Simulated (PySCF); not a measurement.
Isomers of C7H14OS, mass 146.077 u with the commonest isotopes. Theory: PBE0/pcSseg-1 in PySCF (dipole) on a GFN2-xTB geometry, gas phase. One conformer each, none proved a minimum here; rigid rotors.

Question: Order these by out-of-plane moment Σ m c² = (Ia + Ib − Ic)/2, smallest first.
A. `[CH3:1][C:2](=[S:3])[O:4][CH2:5][C:6]([CH3:7])([CH3:8])[CH3:9]` with C1–C2–O4–C5 179°, C2–O4–C5–C6 180°
B. `[CH3:1][C@@H:2]1[CH2:3][CH2:4][CH2:5][S@@:6](=[O:7])[CH2:8][CH2:9]1` with C1–C2–C3–C4 138°, C2–C3–C4–C5 53°, C3–C4–C5–S6 38°, C4–C5–S6–O7 162°
C. `[CH2:1]=[CH:2][C@@H:3]([CH3:4])[CH2:5][CH2:6][S@:7]([CH3:8])=[O:9]` with C1–C2–C3–C4 125°, C2–C3–C5–C6 61°, C3–C5–C6–S7 62°, C5–C6–S7–C8 169°
D. `[CH2:1]=[CH:2][CH2:3][C@@H:4]([CH2:5][CH3:6])[S@@:7]([CH3:8])=[O:9]` with C1–C2–C3–C4 -129°, C2–C3–C4–C5 -77°, C3–C4–C5–C6 -79°, C3–C4–S7–C8 80°

Answer: B (32.74 u·Å²), A (58.20 u·Å²), C (62.99 u·Å²), D (66.44 u·Å²).

Question: Order these by rotational constant C, largest first.
A. `[CH2:1]=[CH:2][C@@H:3]([CH3:4])[CH2:5][CH2:6][S@:7]([CH3:8])=[O:9]` with C1–C2–C3–C4 125°, C2–C3–C5–C6 61°, C3–C5–C6–S7 62°, C5–C6–S7–C8 169°
B. `[CH3:1][C:2](=[S:3])[O:4][CH2:5][C:6]([CH3:7])([CH3:8])[CH3:9]` with C1–C2–O4–C5 179°, C2–O4–C5–C6 180°
C. `[CH3:1][C@@H:2]1[CH2:3][CH2:4][CH2:5][S@@:6](=[O:7])[CH2:8][CH2:9]1` with C1–C2–C3–C4 138°, C2–C3–C4–C5 53°, C3–C4–C5–S6 38°, C4–C5–S6–O7 162°

Answer: C (790.9 MHz), A (704.8 MHz), B (642.4 MHz).

Question: Order these by rotational constant A, largest first.
A. `[CH2:1]=[CH:2][C@@H:3]([CH3:4])[CH2:5][CH2:6][S@:7]([CH3:8])=[O:9]` with C1–C2–C3–C4 125°, C2–C3–C5–C6 61°, C3–C5–C6–S7 62°, C5–C6–S7–C8 169°
B. `[CH2:1]=[CH:2][CH2:3][C@@H:4]([CH2:5][CH3:6])[S@@:7]([CH3:8])=[O:9]` with C1–C2–C3–C4 -129°, C2–C3–C4–C5 -77°, C3–C4–C5–C6 -79°, C3–C4–S7–C8 80°
C. `[CH3:1][C@@H:2]1[CH2:3][CH2:4][CH2:5][S@@:6](=[O:7])[CH2:8][CH2:9]1` with C1–C2–C3–C4 138°, C2–C3–C4–C5 53°, C3–C4–C5–S6 38°, C4–C5–S6–O7 162°

Answer: C (2460 MHz), A (2168 MHz), B (1341 MHz).

| SMILES | point group | Ia (u·Å²) | Ib (u·Å²) | Ic (u·Å²) | κ | μa (D) | μb (D) | μc (D) |
| --- | --- | --- | --- | --- | --- | --- | --- | --- |
| C[C@@H]1CCC[S@@](=O)CC1 | C1 | 205.41 | 499.05 | 638.98 | -0.73 | 4.33 | 0.69 | 0.39 |
| C=C[C@@H](C)CC[S@](C)=O | C1 | 233.06 | 610.00 | 717.08 | -0.83 | 0.80 | 2.71 | 1.86 |
| CC(=S)OCC(C)(C)C | – | 205.77 | 697.38 | 786.75 | -0.91 | 1.97 | 1.66 | 0.07 |
| C[C@@H](C1CCC1)[S@@](C)=O | C1 | 234.16 | 520.00 | 627.82 | -0.75 | 1.35 | 0.18 | 3.22 |
| C=CC[C@@H](CC)[S@@](C)=O | C1 | 376.95 | 401.87 | 645.94 | 0.70 | 1.33 | 2.48 | 2.15 |

Cost: 5 timed runs behind this (PBE0/pcSseg-1 NMR shielding; inputs of 23 atoms) took 46 s to 2.2 min of wall time each (median 81 s), on one thread of Intel Xeon at 2.5 GHz or Intel Xeon at 2.7 GHz (where recorded). Some hosts were shared with other jobs.
